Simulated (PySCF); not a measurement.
A series of related compounds

GIAO PBE0/pcSseg-1 with x2c-TZVPall-2c (s decontracted) on the heavy atoms, X2C, PBE0-D3(BJ)/def2-SVP geometries, gas phase, PySCF. M is the heaviest atom of each compound, L the lightest kind of atom bonded to it; the spin change is spin–orbit less spin-free X2C; one conformer each, equivalent atoms averaged; a dash stands where the basis or a missing run makes a value unusable.

Known, with spin–orbit coupling:
| compound | M | σ(M), ppm | L | σ(L), ppm | spin change at L, ppm | size of Vzz(M), au |
| --- | --- | --- | --- | --- | --- | --- |
| MoO2Me2 | Mo | -1444 | C | 143.9 | -6.7 | 1.42 |

Fill in the table for: MoO2(NH2)2; MoO2(CH2SiH3)2.

Results:


```csv
compound,M,"σ(M), ppm",L,"σ(L), ppm","spin change at L, ppm","size of Vzz(M), au"
MoO2(NH2)2,Mo,-504,N,118.7,-4.5,0.79
MoO2(CH2SiH3)2,Mo,-1394,C,136.4,-5.4,1.23
```

Cost: 6 timed runs behind this (inputs of 9 to 17 atoms) needed 37 s to 8.3 min of wall time each (median 2.2 min), on one thread of Arm Neoverse V1. The hosts were shared with other jobs.
